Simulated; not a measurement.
Db+, 104 electrons, occupied as [Rn] 5f14 6d2 7s2. Calculated with a radial shooting solver on a logarithmic mesh with Libxc functionals: scalar-relativistic Kohn-Sham, r2SCAN, spin-polarised, spherical densities, finite nucleus; open shells are filled with parallel spins first (spin-orbit coupling, left out, can overturn this in heavy ions); meta-GGA in the generalised Kohn-Sham scheme; Fermi nuclear charge, rms radius 5.96 fm (estimated from 0.836 A^(1/3) + 0.57 fm).

Normalised radial functions P(r) = r R(r), r in bohr:

r           5f up    6d up  6d down
0.001044   0.0000   0.0000   0.0000
0.001226   0.0000   0.0000   0.0000
0.001438   0.0000   0.0000   0.0000
0.001674   0.0000   0.0001   0.0001
0.001965   0.0000   0.0001   0.0001
0.002306   0.0000   0.0001   0.0001
0.002684   0.0000   0.0002   0.0002
0.00315    0.0000   0.0003   0.0003
0.003667   0.0000   0.0004   0.0004
0.004304   0.0000   0.0007   0.0007
0.00505    0.0000   0.0010   0.0010
0.00588    0.0001   0.0015   0.0015
0.0069     0.0001   0.0022   0.0022
0.008097   0.0002   0.0033   0.0033
0.009426   0.0003   0.0048   0.0048
0.01106    0.0005   0.0072   0.0071
0.01298    0.0009   0.0105   0.0104
0.01511    0.0015   0.0149   0.0148
0.01773    0.0026   0.0213   0.0213
0.02081    0.0045   0.0301   0.0300
0.02423    0.0074   0.0411   0.0410
0.02843    0.0124   0.0559   0.0557
0.03336    0.0206   0.0741   0.0739
0.03884    0.0327   0.0941   0.0938
0.04558    0.0522   0.1167   0.1163
0.05349    0.0813   0.1379   0.1375
0.06227    0.1207   0.1530   0.1525
0.07307    0.1775   0.1576   0.1571
0.08507    0.2475   0.1455   0.1450
0.09983    0.3370   0.1098   0.1094
0.1172     0.4365   0.0489   0.0487
0.1364     0.5289  -0.0278  -0.0278
0.16       0.6046  -0.1150  -0.1146
0.1878     0.6330  -0.1865  -0.1858
0.2187     0.5912  -0.2160  -0.2153
0.2566     0.4551  -0.1868  -0.1861
0.3011     0.2203  -0.0912  -0.0907
0.3505    -0.0770   0.0442   0.0443
0.4114    -0.4281   0.1948   0.1944
0.4827    -0.7599   0.3027   0.3017
0.562     -1.0018   0.3249   0.3233
0.6595    -1.1388   0.2453   0.2434
0.7739    -1.1464   0.0746   0.0725
0.901     -1.0542  -0.1362  -0.1380
1.057     -0.8899  -0.3626  -0.3631
1.241     -0.6972  -0.5520  -0.5497
1.444     -0.5179  -0.6729  -0.6661
1.695     -0.3537  -0.7284  -0.7167
1.973     -0.2302  -0.7174  -0.7045
2.316     -0.1358  -0.6525  -0.6427
2.718     -0.0738  -0.5506  -0.5474
3.164     -0.0379  -0.4362  -0.4416
3.713     -0.0168  -0.3136  -0.3285
4.357     -0.0064  -0.2041  -0.2230
5.072     -0.0022  -0.1221  -0.1391
5.952     -0.0006  -0.0627  -0.0744
6.985     -0.0001  -0.0278  -0.0342
8.131     0.0000  -0.0110  -0.0141
9.542     0.0000  -0.0034  -0.0047

5f up: eigenvalue -32.933 eV, 1 radial node at r = 0.338 bohr, <r> = 0.899 bohr, 90 % of the charge inside 1.40 bohr. 6d up: eigenvalue -11.309 eV, 3 radial nodes at r = 0.129, 0.335, 0.819 bohr, <r> = 2.25 bohr, 90 % of the charge inside 3.46 bohr. 6d down (empty): eigenvalue -9.653 eV, 3 radial nodes at r = 0.129, 0.335, 0.817 bohr, <r> = 2.30 bohr, 90 % of the charge inside 3.59 bohr.

Timing: the calculation behind this took 0.3 s on one thread (processor not recorded).
